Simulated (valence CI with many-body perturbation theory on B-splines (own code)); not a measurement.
The numbers below are computed, except where a source is named.
**Level structure of Lv66+**

Method: valence CI with perturbative core correlation (CI+MBPT): four valence electrons over a frozen Dirac-Fock core [Kr] 4d10, a basis of 7 s, 7 p, 7 d, 7 f, 4 g, 2 h functions for each j, with the one-electron correlation potential Σ1, the two-electron term Σ2, the three-electron term Σ3, Breit, model QED; selected CI, second order for the rest, scaled by the run's own slope (own B-spline code, finite nucleus).

The last digits are not significant, and no measured levels were compared; by estimate large intervals hold to a few tenths of a per cent, small ones and those within an open d or f shell to about a per cent. The list stops below the first excitations out of the core. The start configuration was taken from a lighter ion of the sequence.

Levels 91 to 107 of 107, with energies above the lowest level, (4f5/2^4) J=4. "Leading %" is the weight of the configuration and term that name the level; weights of strongly mixed levels are sums over their largest components and can fall short. In the jj column 3d3/2^4 stands for four electrons in 3d with j = 3/2.

```
No.  Configuration  Term  J  E (eV)  Leading %             Leading jj      g  Second component
 91            4f4    1F  3  184.53         49   4f5/2 4f7/2^3 (98 %)  1.028       20 % 4f4 3D
 92            4f4    3G  5  184.84         42   4f5/2 4f7/2^3 (98 %)  1.062       29 % 4f4 3H
 93            4f4    1G  4  194.86         52   4f5/2 4f7/2^3 (91 %)  1.055       25 % 4f4 3F
 94            4f4    3F  3  196.21         65  4f5/2 4f7/2^3 (100 %)  1.073       17 % 4f4 3D
 95            4f4    1I  6  196.43         58   4f5/2 4f7/2^3 (98 %)  1.023       23 % 4f4 3H
 96            4f4    3H  5  199.32         52   4f5/2 4f7/2^3 (98 %)  1.013       43 % 4f4 1H
 97            4f4    3P  1  201.07         80   4f5/2 4f7/2^3 (99 %)  1.321       17 % 4f4 3D
 98            4f4    1S  0  202.14         72   4f5/2 4f7/2^3 (75 %)              24 % 4f4 3P
 99            4f4    1D  2  203.62         57   4f5/2 4f7/2^3 (84 %)  1.106       24 % 4f4 3P
100            4f4    3K  8  211.51         47         4f7/2^4 (99 %)  1.110       26 % 4f4 5I
101            4f4    3G  5  221.07         39         4f7/2^4 (97 %)  1.105       21 % 4f4 1H
102            4f4    1D  2  221.49         27         4f7/2^4 (98 %)  1.110       26 % 4f4 3D
103            4f4    3H  6  230.46         49         4f7/2^4 (97 %)  1.112       18 % 4f4 1I
104            4f4    3F  4  231.94         41         4f7/2^4 (97 %)  1.130       24 % 4f4 1G
105            4f4    3F  4  233.21         31         4f7/2^4 (94 %)  1.078       27 % 4f4 1G
106            4f4    1D  2  242.90         32         4f7/2^4 (93 %)  1.092       23 % 4f4 3D
107            4f4    3P  0  260.99         55         4f7/2^4 (92 %)              41 % 4f4 1S
```

Where two levels of one J and parity lie close, their mixing, g and order are uncertain.

Timing: the run behind this took 86 s of wall time on one thread of Intel Xeon at 2.3 GHz. The host was shared, so the time is rough.
